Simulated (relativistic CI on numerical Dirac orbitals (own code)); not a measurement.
## Energy levels of Rf CII

These numbers are calculated, not measured: Dirac-Coulomb-Breit CI, KLI orbitals optimised for each configuration, QED by a radiative potential, unscaled Slater integrals (own radial code, finite nucleus).

Configurations in the expansion (outside the closed core 1s2): 2s, 2p, 3s, 3p, 3d, 4s, 4p, 4d, 4f, 5s, 5p, 5d, 5f, 5g, 6s, 6p, 6d. Levels of other configurations are missing.

The lowest level is 2s ²S1/2, with 100 % of that term; Hund's rules for 2s give ²S with J = 1/2, in agreement.

```tsv
No.	Configuration	Term	J	E (10³ cm⁻¹)	%	Next component (%)	Lifetime (s)
1	2s	²S	1/2	0	100		
2	2p	²P°	1/2	2680	100		5.55e-11
3	2p	²P°	3/2	65539	100		2.70e-15
4	3s	²S	1/2	209017	100		5.16e-16
5	3p	²P°	1/2	209665	100		2.49e-16
6	3p	²P°	3/2	228476	100		6.52e-16
7	3d	²D	3/2	228537	100		1.17e-16
8	3d	²D	5/2	232864	100		1.44e-16
9	4s	²S	1/2	278957	100		8.13e-16
10	4p	²P°	1/2	279205	100		4.44e-16
11	4p	²P°	3/2	287009	100		9.96e-16
12	4d	²D	3/2	287037	100		2.64e-16
13	4f	²F°	5/2	288881	100		6.01e-16
14	4d	²D	5/2	288885	100		3.30e-16
15	4f	²F°	7/2	289745	100		6.45e-16
16	5s	²S	1/2	310091	100		1.35e-15
17	5p	²P°	1/2	310211	100		7.81e-16
18	5p	²P°	3/2	314140	100		1.61e-15
19	5d	²D	3/2	314155	100		5.02e-16
20	5f	²F°	5/2	315101	100		1.14e-15
21	5d	²D	5/2	315102	100		6.31e-16
22	5g	²G	7/2	315545	100		2.05e-15
23	5f	²F°	7/2	315546	100		1.23e-15
24	5g	²G	9/2	315805	100		2.11e-15
25	6s	²S	1/2	326519	100		2.17e-15
26	6p	²P°	1/2	326586	100		1.28e-15
27	6p	²P°	3/2	328829	100		2.54e-15
28	6d	²D	3/2	328838	100		8.61e-16
29	6d	²D	5/2	329385	100		1.08e-15
```

Energies count from the lowest computed level; ° marks odd parity; lifetimes are radiative, by E1, M1, E2, M2 decay to levels of this space only.

The mean weight of the leading LS term, summed over parents, in these 29 levels is 100 %, and that of the leading jj configuration (from the same eigenvectors) 100 %.

At this charge energies of transitions that change n are usually good to better than 1 %, and those within a shell (Δn = 0) to a few per cent.

Run time: the run behind this took 1.1 s (wall time) on one thread (processor not recorded).
